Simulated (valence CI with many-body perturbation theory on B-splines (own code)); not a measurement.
**Which ion has this spectrum?**

A relativistic CI+MBPT calculation for an atom or ion with 72 electrons gives these levels (cm⁻¹):

```csv
J,Parity,E,g
0,even,0,
1,even,355391,1.50
4,even,391538,1.05
2,even,399879,1.17
3,even,407772,1.09
2,even,733746,1.35
0,even,735843,
4,even,746583,1.14
3,even,749536,1.20
5,even,762085,1.09
6,even,773027,1.07
1,even,774262,1.03
3,even,781184,1.04
4,even,786926,1.04
```

The energies are calculated, and their last digits are not significant.

Task: Which is it?
A. Mc43+
B. Nh41+
C. Fl42+
D. Og46+

Result: A. Mc43+, ground level (5d3/2^4) J=0.

Timing: the run behind this took 1.9 min of wall time on one thread of Intel Xeon at 2.3 GHz. The host was shared with other jobs.
